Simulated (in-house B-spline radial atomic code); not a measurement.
How numerical settings move a run on the oganesson ion Og⁺, [Rn] 5f14 6d10 7s2 7p5. Computed with an all-electron radial atomic-structure program (B-spline basis): Dirac-Hartree-Fock, average of configuration, Fermi nucleus of rms radius 6.13519 fm.

Command:
```bash
python run_scf.py task.json out
```
Settings of the sound reference run:
```
Z                118
electrons        117
configuration    [Rn] 5f14 6d10 7s2 7p5
hamiltonian      dirac
method           hf
spin_polarised   False
nucleus          fermi
rms_radius       6.135194
mass_number      295
atomic_mass      295.2162
speed_of_light   137.036
knot_spacing     0.22
spline_order     8
gauss_points     12
box_radius       35.29
max_iterations   70
damping          0.5
damped_steps     3
diis_vectors     10
tolerance        1e-08
start            Thomas-Fermi
```

Cost of the run: 2.1 s on 1 thread of Intel(R) Xeon(R) Platinum 8488C, on a shared host.

It converges in 10 iterations to -54806.004962 hartree, with 7p3/2 at -15.9842 eV. The other runs change the listed settings, some to values that make no sense; their results aren't properties of the atom or ion. Radii are in bohr (the nuclear one in fm), a minus after a letter asks for a j subshell, and «unchanged» means within 1e-8 hartree. The run stops when the residual is below 10 × tolerance × max(1, Z/10), or a noise floor if that is larger, and the energy moves by less than 1e-8 × √|E| hartree; so very loose and very tight tolerances often act alike.

| changed settings | outcome |
| --- | --- |
| knot_spacing = 0.15 | converged in 10 iterations, energy -2.11e-06 hartree from the reference, 7p3/2 level -3.2e-07 eV |
| knot_spacing = 1 | converged in 10 iterations, energy +2.22e+03 hartree from the reference, 7p3/2 level +9.1e-01 eV (the program warns: 7p3/2 reaches the box edge; 3s1/2 reaches the box edge) |
| knot_spacing = 0.4 | converged in 10 iterations, energy +1.57e-01 hartree from the reference, 7p3/2 level +1.6e-03 eV |
| spin_polarised = True | stopped with error: spin polarisation is not served with the Dirac Hamiltonian |
| tolerance = 1e-06 | converged in 8 iterations, energy +3.70e-08 hartree from the reference, 7p3/2 level -7.2e-04 eV |
| max_iterations = 50, tolerance = 1e-10, start = bare nucleus | converged in 14 iterations, energy unchanged, 7p3/2 level +7.3e-06 eV |
| knot_spacing = 1.4 | converged in 10 iterations, energy +3.70e+03 hartree from the reference, 7p3/2 level -2.6e+00 eV (the program warns: 7p3/2 reaches the box edge; 3s1/2 reaches the box edge) |
| knot_spacing = 0.75 | converged in 10 iterations, energy +4.86e+02 hartree from the reference, 7p3/2 level -2.3e+00 eV (the program warns: 7p3/2 reaches the box edge; 4s1/2 reaches the box edge) |
| knot_spacing = 0.3 | converged in 10 iterations, energy +9.14e-04 hartree from the reference, 7p3/2 level -1.7e-05 eV |
| knot_spacing = 1, max_iterations = 8 | not converged after 8 iterations, last residual 2.1e-04, last energy +2.22e+03 hartree from the reference |
| knot_spacing = 0.1 | converged in 10 iterations, energy +1.64e-06 hartree from the reference |
| knot_spacing = 0.4, gauss_points = 3, max_iterations = 100, damped_steps = 30, start = bare nucleus | converged in 29 iterations, energy +6.81e-01 hartree from the reference, 7p3/2 level -1.3e-03 eV |
| tolerance = 1e-13 | converged in 11 iterations, energy unchanged, 7p3/2 level +1.1e-05 eV |
| electrons = 120, configuration = [Rn] 5f14 6d10 7s2 7p5 8s3, max_iterations = 75 | stopped with error: shell 8s holds at most 2 electrons |

(1) What happens with gauss_points = 3, max_iterations = 50, tolerance = 0.01?

(2) What happens with knot_spacing = 2?

(3) What happens with knot_spacing = 0.55?

(4) What happens with damping = 0?

## Answers

(1) Converged in 8 iterations, energy +5.11e-01 hartree from the reference, 7p3/2 level -1.2e-03 eV.

(2) Converged in 11 iterations, energy +1.32e+04 hartree from the reference, 7p3/2 level -2.3e+00 eV (the program warns: 7p3/2 reaches the box edge; 1s1/2 reaches the box edge).

(3) Converged in 10 iterations, energy +1.74e+01 hartree from the reference, 7p3/2 level +1.3e-01 eV (the program warns: 6s1/2 reaches the box edge; 6p1/2 reaches the box edge).

(4) Converged in 9 iterations, energy unchanged, 7p3/2 level +1.4e-05 eV.
